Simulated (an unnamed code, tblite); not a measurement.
Forces on trans-NiCl2(NCMe)2 (C₄H₆Cl₂N₂Ni) at its B3LYP-D4/def2-SVP geometry. Charge 0, multiplicity 1.

The xTB rows come from tblite.

GFN2-xTB (tblite), largest force 0.59 eV/Å:

```xyz
15
positions Å, forces eV/Å
Ni    0.001    0.004   -0.001    0.000   -0.002    0.000
Cl   -1.963   -0.916   -0.349    0.527    0.247    0.093
N     0.593   -0.650   -1.622   -0.087    0.095    0.238
C     0.960   -1.058   -2.634    0.126   -0.141   -0.362
C     1.423   -1.572   -3.911   -0.144    0.159    0.425
H     1.956   -2.523   -3.760   -0.193    0.320    0.045
H     2.108   -0.851   -4.382   -0.242   -0.176    0.231
H     0.566   -1.746   -4.580    0.223    0.093    0.291
Cl    1.964    0.923    0.347   -0.527   -0.247   -0.093
N    -0.592    0.656    1.620    0.088   -0.096   -0.237
C    -0.960    1.060    2.633   -0.129    0.139    0.362
C    -1.424    1.568    3.912    0.149   -0.155   -0.425
H    -1.819    2.588    3.788    0.151   -0.341   -0.053
H    -0.591    1.595    4.631   -0.216   -0.049   -0.306
H    -2.222    0.922    4.307    0.275    0.154   -0.209
```

LDA (SPW92)/def2-TZVP (unnamed code), largest force 1.20 eV/Å:

```
Ni 0.000 0.000 0.000
Cl 0.673 0.315 0.119
N -0.388 0.424 1.059
C 0.208 -0.230 -0.590
C -0.255 0.284 0.717
H 0.013 -0.024 0.010
H 0.013 0.025 -0.001
H -0.028 0.002 -0.004
Cl -0.674 -0.315 -0.119
N 0.388 -0.426 -1.058
C -0.212 0.228 0.589
C 0.258 -0.279 -0.718
H -0.009 0.026 -0.010
H 0.027 -0.005 0.007
H -0.016 -0.023 -0.003
```

r2SCAN-D4/def2-TZVP (unnamed code), largest force 0.30 eV/Å:

```
Ni 0.000 0.000 0.000
Cl 0.246 0.116 0.044
N 0.008 -0.012 -0.023
C -0.039 0.044 0.091
C -0.005 0.006 0.030
H -0.148 0.259 -0.018
H -0.192 -0.179 0.151
H 0.217 0.059 0.206
Cl -0.247 -0.116 -0.044
N -0.007 0.009 0.025
C 0.036 -0.044 -0.093
C 0.008 -0.004 -0.030
H 0.112 -0.277 0.011
H -0.211 -0.019 -0.218
H 0.222 0.159 -0.133
```

Run times (inputs of 15 atoms) on Intel Xeon 6975P-C: for example, r2SCAN-D4/def2-TZVP single point in the unnamed code, 8 s on 4 threads. The hosts were shared, so the times are rough. The unnamed code was a development build.
